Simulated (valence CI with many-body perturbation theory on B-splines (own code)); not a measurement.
# Forbidden lines of Ds LXXVIII

Method: valence CI with perturbative core correlation (CI+MBPT): five valence electrons over a frozen Dirac-Fock core [Ar] 3d10, radial functions for each j: 9 s, 9 p, 8 d, 6 f, 3 g, 1 h, with the one-electron correlation potential Σ1 (screened to all orders), the two-electron term Σ2, the three-electron term Σ3, Breit, model QED; selected single and double excitations, second order for the rest (own B-spline code, finite nucleus).

No measured spectrum was set against this ion. As an estimate, large intervals hold to a few tenths of a per cent, small ones and those within an open d or f shell to about a per cent. Among the levels kept, up to 600 cm⁻¹ of a level comes from second order outside the variational space, and about a tenth of that is noise between levels of different J, which matters for small intervals.

Lines 1 to 18 of 18 in falling wavelength, among levels below 121.42 Ry, chosen from the decays that carry over 1 % of a level's rate. Wavelengths and rates use the calculated energies. Electric multipoles are in the length gauge, E1 and E2 with the static RPA response of the core. S is in atomic units (e²a₀⁴ for E2 and M2, e²a₀⁶ for E3), for M1 in squared Bohr magnetons. Weak lines are less certain than strong ones. Lines between different terms over intervals too small for the method are left out, as are lines whose strength nearly cancels. The highest levels of a list are the least certain.

Levels are named by their leading jj configuration (3d3/2^4 stands for four electrons in 3d with j = 3/2), which in mixed levels can hold well under half, so a name can repeat and another be missing. Letters in brackets count levels of one name in rising energy.

```csv
λ vac (nm),Upper,Lower,Type,A (s⁻¹),S (a.u.)
7.956,(4s^2 4p1/2 4p3/2 4d5/2) J=9/2,(4s^2 4p1/2 4p3/2 4d3/2) J=7/2,M1,2.16e+07,4.03e+00
1.503,(4s^2 4p1/2 4p3/2 4d5/2) J=7/2 [a],(4s^2 4p1/2^2 4d5/2) J=5/2,M1,2.81e+09,2.83e+00
1.503,(4s^2 4p1/2 4p3/2 4d5/2) J=7/2 [a],(4s^2 4p1/2^2 4d5/2) J=5/2,E2,9.88e+07,5.41e-04
1.485,(4s^2 4p1/2 4p3/2 4d5/2) J=9/2,(4s^2 4p1/2^2 4d5/2) J=5/2,E2,7.18e+08,4.62e-03
1.478,(4s^2 4p1/2 4p3/2 4d3/2) J=5/2 [a],(4s^2 4p1/2^2 4d3/2) J=3/2,M1,1.51e+09,1.09e+00
1.474,(4s^2 4p1/2 4p3/2 4d3/2) J=1/2 [a],(4s^2 4p1/2^2 4d3/2) J=3/2,M1,3.07e+09,7.31e-01
1.473,(4s^2 4p1/2 4p3/2^2) J=3/2,(4s^2 4p1/2^2 4p3/2) J=3/2,M1,4.84e+09,2.30e+00
1.473,(4s^2 4p1/2 4p3/2^2) J=3/2,(4s^2 4p1/2^2 4p3/2) J=3/2,E2,3.90e+08,9.66e-04
1.461,(4s^2 4p1/2 4p3/2 4d3/2) J=7/2,(4s^2 4p1/2^2 4d3/2) J=3/2,E2,8.15e+08,3.88e-03
1.458,(4s^2 4p1/2 4p3/2^2) J=5/2,(4s^2 4p1/2^2 4p3/2) J=3/2,E2,1.49e+09,5.26e-03
1.458,(4s^2 4p1/2 4p3/2^2) J=5/2,(4s^2 4p1/2^2 4p3/2) J=3/2,M1,8.09e+08,5.58e-01
1.438,(4s^2 4p1/2 4p3/2^2) J=1/2,(4s^2 4p1/2^2 4p3/2) J=3/2,M1,2.54e+09,5.60e-01
1.438,(4s^2 4p1/2 4p3/2^2) J=1/2,(4s^2 4p1/2^2 4p3/2) J=3/2,E2,1.05e+09,1.16e-03
0.9279,(4s 4p1/2^2 4p3/2 4d3/2) J=5/2 [a],(4s^2 4p1/2^2 4p3/2) J=3/2,E2,4.12e+09,1.52e-03
0.9260,(4s 4p1/2^2 4d3/2^2) J=3/2,(4s^2 4p1/2^2 4d3/2) J=3/2,E2,3.81e+09,9.26e-04
0.9211,(4s 4p1/2^2 4p3/2 4d3/2) J=7/2,(4s^2 4p1/2^2 4p3/2) J=3/2,E2,7.56e+09,3.58e-03
0.9193,(4s 4p1/2^2 4d3/2^2) J=5/2,(4s^2 4p1/2^2 4d3/2) J=3/2,E2,1.45e+10,5.10e-03
0.7590,(4s^2 4p1/2 4p3/2 4f5/2) J=1/2,(4s^2 4p1/2^2 4p3/2) J=3/2,E2,2.66e+10,1.20e-03
```

The run behind this took 4.2 min (wall time) on one thread of Arm Neoverse V1. The host was shared with other jobs, which can slow a run.
